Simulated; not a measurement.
Two isomers of C2H5BFN: A = `C=NB(C)F`, B = `CN1BC1F`.

Program: an electronic-structure code. Geometries: PBE0-D4/def2-TZVP. ΔE: electronic, gas phase. CBS: MP2 limit from def2 TZ/QZ plus the TZ coupled-cluster correction, frozen cores. DFT in def2-TZVPP. Each species was taken in one conformer, which may not be the lowest.

A:

Z-matrix (Å, degrees):
```
C
B 1 1.566
H 1 1.090 2 113.5
H 1 1.094 2 110.2 3 121.8
H 1 1.095 2 109.6 3 -121.4
N 2 1.385 1 123.0 3 -2.2
F 2 1.345 1 119.3 3 -178.6
C 6 1.240 2 159.8 1 88.0
H 8 1.098 6 122.6 2 4.2
H 8 1.096 6 121.3 2 -176.0
```

B:

Z-matrix (Å, degrees):
```
C
N 1 1.430
H 1 1.092 2 110.2
H 1 1.094 2 110.4 3 -119.7
H 1 1.090 2 109.7 3 120.0
B 2 1.353 1 157.0 3 -116.7
C 2 1.418 1 135.2 3 60.4
H 6 1.183 2 144.7 1 -0.3
F 7 1.389 2 114.9 1 -68.2
H 7 1.089 2 118.9 1 61.8
```

(1) Which is lower in electronic energy at CCSD(T)/CBS, and by how much? (Best estimate.)

(2) Give E(B) − E(A) in kcal/mol with ωB97M-V, BLYP-D4, PBE0-D4, r2SCAN-D4, MP2/def2-TZVPP, B2PLYP, LDA (SPW92). (An estimate is asked.)

(3) Does the order hold for the free energy at 298.15 K (harmonic terms from PBE0-D4)? (Best estimate.)

Largest T1 diagnostic: 0.013.

Results:

(1) The calculation gave: A, by 67.5 kcal/mol.

(2) Computed: ωB97M-V 66.0, BLYP-D4 68.6, PBE0-D4 63.4, r2SCAN-D4 66.5, MP2/def2-TZVPP 67.3, B2PLYP 68.7, LDA (SPW92) 59.1. None reverses the order clearly.

(3) The program gave: Yes: G(B) − G(A) = +69.1 kcal/mol, for one conformer each.

Leaving LDA and LC-ωPBE aside and taking each functional with its dispersion term where it has one, the values, not all of them listed here, spread over 6.4 kcal/mol, from PBE-D4 to BHLYP-D4. LDA lies −4.0 kcal/mol from PBE without D4. In def2-TZVPP, CCSD(T) changes the Hartree–Fock value by −5.0 kcal/mol (the triples alone add −0.5 kcal/mol) and MP2 changes it by −6.0 kcal/mol.

Wall-clock times of runs on species here (10 atoms): BLYP-D4/def2-TZVPP single point (2 runs), 2.3 to 8.5 s each; PBE0-D4/def2-TZVPP single point (2 runs), 2.7 to 9.6 s each; BHLYP-D4/def2-TZVPP single point (2 runs), 3 to 12 s each; B97M-V/def2-TZVPP single point (2 runs), 8.5 to 24 s each; PBE0-D4/def2-TZVP relaxation (2 runs), 67 to 82 s each; PBE0-D4/def2-TZVP vibrational analysis (2 runs), 2.3 to 9.2 min each. They ran on 2 threads of AMD EPYC or AMD EPYC 7B13. The hosts were shared with other jobs. The program was a development build.
